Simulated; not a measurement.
`CN[BH][AlH2]` + `NC#C[SiH3]` → `[AlH2][NH]C#C[SiH3]` + `BNC` at 400 K and 1 bar (cleavage of the Al–B bond).

Isolated molecules relaxed with PBE0-D4/def2-TZVP; ΔE leaves out vibrations. CCSD(T)/CBS adds triple-zeta CCSD(T) − MP2 to the extrapolated MP2 energy (def2 sets, frozen cores). One conformer a species, not always the lowest.

| species | CCSD(T)/CBS energy (Eh) | H − E (kJ/mol) | S (J/(mol·K)) |
| --- | --- | --- | --- |
| `CN[BH][AlH2]` | -363.77062 | 245.4 | 364.8 |
| `NC#C[SiH3]` | -422.82576 | 189.4 | 362.5 |
| `[AlH2][NH]C#C[SiH3]` | -665.46726 | 208.1 | 417.7 |
| `BNC` | -121.18426 | 222.8 | 289.6 |

H − E and S are ideal-gas, rigid-rotor, harmonic terms from PBE0-D4/def2-TZVP, for one conformer and one mirror image of each species. 1 Eh = 2625.50 kJ/mol, R = 8.31446 J/(mol·K).

Q: By hand: ΔE, ΔH, ΔS and ΔG.

A: ΔE = (-665.46726) + (-121.18426) − (-363.77062) − (-422.82576) = -0.05514 Eh = -144.8 kJ/mol. Δ(H − E) = 208.1 + 222.8 − 245.4 − 189.4 = -3.9, so ΔH = -148.7 kJ/mol. ΔS = 417.7 + 289.6 − 364.8 − 362.5 = -20.0 J/(mol·K). ΔG = -148.7 − 400 × (-20.0)/1000 = -140.7 kJ/mol.

Q: By hand: the equilibrium constant, and the temperature at which ΔG would vanish if ΔH and ΔS stayed fixed.

A: log₁₀ K = −ΔG/(RT ln 10) = 18.4. ΔG = 0 at ΔH/ΔS = 7435 K, far beyond where these terms or the molecules hold.

ΔH outweighs TΔS. A doubt of 5 kJ/mol in ΔE shifts log₁₀ K by 0.7 here. Other conformers and mirror images would add mixing entropy, several J/(mol·K) or more a flexible species. Modes under 60 cm⁻¹, often nearly free rotors, make the harmonic entropy too high. These are equilibria of isolated gas molecules and say nothing of rates. Largest T1 diagnostic: 0.014 (customary marks: 0.02 for closed shells, 0.045 for open ones).

Wall-clock times of runs on species here (9 to 11 atoms): PBE0-D4/def2-TZVP relaxation (4 runs), 4.7 to 73 s each; PBE0-D4/def2-TZVP vibrational analysis (4 runs), 28 s to 3.1 min each. They ran on 2 to 4 threads of Arm Neoverse V1 or Arm Neoverse V2. The hosts were shared, so the times are rough. The program was a development build.
